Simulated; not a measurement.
Program: an electronic-structure code. Geometries: PBE0-D4/def2-TZVP. ΔE: electronic, gas phase. CCSD(T)/CBS adds triple-zeta CCSD(T) − MP2 to the extrapolated MP2 energy (def2 sets, frozen cores). DFT in def2-TZVPP. For Ge, Se outer-core shells are correlated without core-valence functions, which leaves a few kJ/mol of doubt a bond. Scalar relativity is left out up to krypton. One conformer a species, not always the lowest.

Reaction (redistribution): `[Cl][GeH2][SeH]` + `BC[SiH](N)Cl` → `B[CH2][GeH2][SeH]` + `N[SiH](Cl)Cl`

`[Cl][GeH2][SeH]`:

```xyz
6

Cl    0.705   -0.458   -2.275
Ge   -0.143   -0.396   -0.302
Se    0.782    1.525    0.681
H    -1.666   -0.289   -0.457
H     0.282   -1.679    0.423
H     0.039    1.297    1.930
```

`BC[SiH](N)Cl`:

Z-matrix (Å, degrees):
```
C
Si 1 1.869
B 1 1.541 2 109.5
H 1 1.095 2 106.2 3 123.9
H 1 1.096 2 102.3 3 -120.7
Cl 2 2.079 1 107.6 3 -49.1
N 2 1.703 1 109.4 3 -173.2
H 2 1.478 1 113.1 3 66.7
H 3 1.198 1 120.0 2 -79.2
H 3 1.195 1 121.3 2 98.7
H 7 1.008 2 120.4 1 49.4
H 7 1.008 2 119.4 1 -166.8
```

`B[CH2][GeH2][SeH]`:

Z-matrix (Å, degrees):
```
C
Ge 1 1.982
B 1 1.531 2 103.8
H 1 1.093 2 103.0 3 121.3
H 1 1.092 2 104.6 3 -122.6
Se 2 2.360 1 106.9 3 54.3
H 2 1.539 1 109.0 3 172.9
H 2 1.538 1 110.9 3 -66.0
H 3 1.198 1 120.6 2 -90.4
H 3 1.198 1 120.5 2 85.4
H 6 1.469 2 92.9 1 172.8
```

`N[SiH](Cl)Cl`:

Cartesian coordinates in Å:
```
N -0.684 0.130 -0.868
Si 0.333 0.120 0.484
Cl -0.774 -0.511 2.079
Cl 1.954 -1.136 0.345
H -1.323 -0.631 -1.035
H -0.379 0.560 -1.726
H 0.872 1.469 0.721
```

| level | ΔE (kcal/mol) |
| --- | --- |
| PBE0-D4 | -3.9 |
| CCSD(T)/def2-TZVPP | -4.8 |

Question: What does CCSD(T)/CBS give? (An estimate is asked.)

Answer: The calculation gave: -5.5 kcal/mol. The listed levels differ from it by 1.6, 0.7 kcal/mol.

Largest T1 diagnostic among the species: 0.010.

In def2-TZVPP, CCSD(T) changes the Hartree–Fock value by −2.8 kcal/mol (the triples alone add −0.3 kcal/mol) and MP2 changes it by −3.7 kcal/mol.

CCSD(T)/CBS has its own doubt, a few kJ/mol and more with outer-core shells, so smaller differences from it don't rank the levels.

Wall-clock times of runs on species here (6 to 12 atoms): PBE0-D4/def2-TZVPP single point (4 runs), 2.8 to 4 s each on 2 to 4 threads; PBE0-D4/def2-TZVP relaxation (4 runs), 23 to 72 s each on 2 to 4 threads; CCSD(T)/def2-TZVPP single point (4 runs), 4.2 s to 4.7 min each on 2 to 4 threads, plus one NVIDIA H100 GPU for 2 of the runs; PBE0-D4/def2-TZVP vibrational analysis (3 runs), 90 s to 3.4 min each on 2 to 4 threads. They ran on AMD EPYC 7R13 or Arm Neoverse V2 (where recorded). Some hosts and some GPUs were shared, and the program was a development build.
